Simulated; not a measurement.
Start from `C[SiH](O)O` and change one atom or group to get `C[SiH](O)[SiH2]O`.

PBE0-D4/def2-TZVP geometries, multiplicity 1. Each molecule was computed in one conformer, which needn't be the lowest.

```
                                          property  `C[SiH](O)O`
                 HOMO energy (PBE/def2-TZVPP) / eV         -7.05
             HOMO energy (ωB97M-V/def2-TZVPP) / eV        -10.82
  size of the dipole moment (B3LYP/def2-TZVPP) / D          0.90
    size of the dipole moment (PBE/def2-TZVPP) / D          0.94
size of the dipole moment (ωB97M-V/def2-TZVPP) / D          0.93
               HOMO–LUMO gap (PBE/def2-TZVPP) / eV          6.93
```

(1) What does the change do to each property? (Estimate.)

## Answers

(1) Computed: 
| property | `C[SiH](O)[SiH2]O` | shift |
| --- | --- | --- |
| HOMO energy (PBE/def2-TZVPP) / eV | -6.34 | 0.71 |
| HOMO energy (ωB97M-V/def2-TZVPP) / eV | -9.65 | 1.17 |
| size of the dipole moment (B3LYP/def2-TZVPP) / D | 1.86 | 0.96 |
| size of the dipole moment (PBE/def2-TZVPP) / D | 1.70 | 0.76 |
| size of the dipole moment (ωB97M-V/def2-TZVPP) / D | 1.86 | 0.93 |
| HOMO–LUMO gap (PBE/def2-TZVPP) / eV | 4.89 | -2.04 |

With PBE0 the HOMO rises by 0.95 eV and the LUMO falls by 1.35 eV, so the gap narrows by about 2.30 eV. PBE moves the HOMO by 0.71 eV and ωB97M-V by 1.17 eV. Dipoles are sizes alone; their direction can turn.

B3LYP here is the variant with VWN-RPA as its local correlation; programs differ in this.

Positive LUMOs are unbound, so they and the gaps depend on the basis.

Wall times of runs on species here (10 to 13 atoms): PBE0-D4/def2-TZVPP single point (2 runs), 1.9 to 3.9 s each on 2 to 4 threads; B97M-V/def2-TZVPP single point, 6 s on 2 threads; wB97M-V/def2-TZVPP single point (2 runs), 7 to 14 s each on 2 to 4 threads; PBE0-D4/def2-TZVP relaxation (2 runs), 21 to 71 s each on 2 to 4 threads; PBE0-D4/def2-TZVP vibrational analysis, 1.9 min on 2 threads. The processor was Arm Neoverse V2 (where recorded). Some hosts were shared with other jobs. The program was a development build.
